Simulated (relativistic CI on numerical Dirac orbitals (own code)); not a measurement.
Hs⁹³⁺: q coefficients and field-shift factors

Calculated at this level of theory: Dirac-Coulomb-Breit CI, orbitals from a KLI potential per configuration, derivatives by finite differences, unscaled Slater integrals, QED left out (own radial code, finite nucleus).

Configurations in the expansion (outside the closed core [Ne]): 3s2 3p3, 3s2 3p2 3d, 3s 3p4, 3s2 3p 3d2, 3p5, 3s 3p3 3d, 3p3 3d2, 3s 3p2 3d2. Levels of other configurations are missing.

With x = (α/α₀)² − 1 an excitation energy changes as ω = ω₀ + qx; K = 2q/ω₀ is the relative enhancement. Terms are leading LS components, so labels can repeat. The field-shift factor is F = δν/δ⟨r²⟩ for the transition from the lowest level.

Lowest level 3s2 3p3 2P°_3/2.

| Level | ω₀ (cm⁻¹) | q (cm⁻¹) | F (GHz/fm²) |
| --- | --- | --- | --- |
| 3s2 3p2 3d 2D_3/2 | 3079593 | 363200 | 622 |
| 3s2 3p2 3d 2D_5/2 | 6977828 | 4.298e+06 | 1360 |
| 3s2 3p3 4S°_3/2 | 19402372 | 3.285e+07 | -46800 |
| 3s2 3p3 2D°_5/2 | 19531698 | 3.28e+07 | -46900 |
| 3s2 3p3 2P°_1/2 | 19747293 | 3.285e+07 | -46800 |
| 3s 3p4 4P_5/2 | 22173183 | 3.356e+07 | -216000 |
| 3s2 3p2 3d 4F_3/2 | 22352039 | 3.325e+07 | -87600 |
| 3s2 3p2 3d 4F_5/2 | 22410318 | 3.314e+07 | -57800 |
| 3s2 3p2 3d 4D_1/2 | 22445397 | 3.318e+07 | -60800 |
| 3s2 3p2 3d 2D_3/2 | 22545636 | 3.328e+07 | -110000 |
| 3s2 3p2 3d 2G_7/2 | 22546409 | 3.307e+07 | -45900 |
| 3s 3p4 2S_1/2 | 22558832 | 3.348e+07 | -169000 |
| 3s2 3p2 3d 2D_5/2 | 23024630 | 3.332e+07 | -58200 |

At this charge energies of transitions that change n are usually good to better than 1 %, and those within a shell (Δn = 0) to a few per cent.

Problem. Which transition from the lowest level has the largest |K|?

Solution. 3s2 3p3 4S°_3/2 at 19402372 cm⁻¹, K = 3.39.
